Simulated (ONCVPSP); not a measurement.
# Plane-wave convergence, ONCV potential for Cf

californium, optimised norm-conserving Vanderbilt (ONCV), made with ONCVPSP 4.0.1 (PBEsol, non-relativistic). Core [Xe] 4f14 5d10 6s2, reference 5f9 6p6 6d1 7s2. Waves: 7s: rc 4.00 bohr, ncon 3, nbas 6, qcut 1.3 1/bohr, 3 projectors, debl 4 Ha; 6p: rc 2.35 bohr, ncon 4, nbas 7, qcut 6.2 1/bohr, 2 projectors, debl 0.6 Ha; 6d: rc 3.35 bohr, ncon 4, nbas 8, qcut 4.5 1/bohr, 1 projector; 5f: rc 0.95 bohr, ncon 4, nbas 8, qcut 12.3 1/bohr, local. Local part: the f channel. Core correction: polynomial model core, fcfact 0.35.

In the p channel the program set the typed energies aside and used -0.924, 0.250 Ha.

Task: For each optimised wave give the share of its norm inside rc, the residual kinetic energy above qcut (Ha) and the cutoffs (Ha) for errors of 10, 1, 0.1 and 0.01 mHa per electron.

Result:

```
         wave  norm inside rc  residual KE  10 mHa  1 mHa  0.1 mHa  0.01 mHa
           7s           0.432      4.0e-03     0.6    2.5      5.7      11.2
s projector 2           0.170      8.1e-01     8.9   16.0     35.8      82.3
s projector 3           0.123      1.4e+00    13.8   21.4     45.6      97.4
           6p           0.862      2.7e-07     7.2   11.7     14.4      16.4
p projector 2           0.122      8.6e-07     4.4   11.7     14.8      17.0
           6d           0.738      1.5e-07     4.6    6.2      7.5       8.5
           5f           0.477      2.8e-03    67.0  113.6    281.6     324.6
```

The occupied waves need 114 Ha and 282 Ha for 1 and 0.1 mHa. Note: ghosts flagged at negative energy: s at -339.6 eV, p at -176.3 eV, d at -76.7 eV, s at -0.43 eV; GHOST(+) flagged for s at 111.0 eV, s at 228.3 eV. A true bound ghost makes a file unfit for plane-wave use. 1 of 4 tests not solved or not reliable.

Run time: the ONCVPSP run behind this took 7 s (wall time) on one thread (processor not recorded).
